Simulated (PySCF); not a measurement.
## UHF on Ds⁹⁰⁺ (darmstadtium, charge +90)

Configuration: [Ar] 3d2, high-spin 3F determinant. All numbers are calculated (PySCF 2.14, the spin-free X2C one-electron Hamiltonian (Gaussian nucleus), in an even-tempered Gaussian basis (16 s from 37 bohr⁻², ratio 2.5; 13 p from 48 bohr⁻², ratio 2.5; 7 d from 48 bohr⁻², ratio 2.5; 4 f from 170 bohr⁻², ratio 2.7; 3 g from 250 bohr⁻², ratio 2.7)).

```json
{"Total energy": "-33903.234490 hartree", "One-electron energy": "-36554.2906 hartree", "Hartree (Coulomb) energy": "3005.5095 hartree", "Exchange energy": "-354.4534 hartree", "⟨S²⟩": "2.0000", "⟨L²⟩": "12.000", "Sum of ⟨r⟩": "1.434 bohr", "Sum of ⟨r²⟩": "0.1551 bohr²"}
```

| shell | electrons | mean orbital energy (hartree) | rms radius, mean of both spins (bohr) |
| --- | --- | --- | --- |
| 1s α | 1 | -7044.54093 | 0.0112 |
| 1s β | 1 | -7044.52387 | 0.0112 |
| 2s α | 1 | -1673.00266 | 0.0456 |
| 2s β | 1 | -1672.08137 | 0.0456 |
| 2p α | 3 | -1364.43220 | 0.0456 |
| 2p β | 3 | -1363.30968 | 0.0456 |
| 3s α | 1 | -644.58231 | 0.114 |
| 3s β | 1 | -643.11990 | 0.114 |
| 3p α | 3 | -557.32018 | 0.121 |
| 3p β | 3 | -555.69862 | 0.121 |
| 3d α | 2 | -504.02267 | 0.110 |

Spin-orbit coupling is strong in this species (close to jj coupling), so the high-spin LS determinant is a model state, not a physical level.

Densities and radii are taken from the X2C orbitals without a picture-change correction, which distorts them close to the nucleus.

Spin-orbit constants ζ (cm⁻¹) from the X2C one-electron operator on these orbitals: bare nucleus, nucleus screened by l(l+1)(2l+1)/3 electrons, and screened by the Breit-Pauli mean field of the electrons.

```csv
shell,bare,screened nucleus,mean field
2p,42890000,42110000,41980000
3p,11670000,11460000,11440000
3d,1680000,1527000,1517000
```

To first order the Landé constant is A = 758500 cm⁻¹, so the lowest level has J = 2 and lies 376 eV below the centre of the term. This holds in LS coupling only, and this species is close to jj coupling.

Run time: the PySCF run behind this took 26 s of wall time on one thread of Arm Neoverse N1. The host was shared with other jobs. Work shared with other runs, such as the integrals, isn't counted.
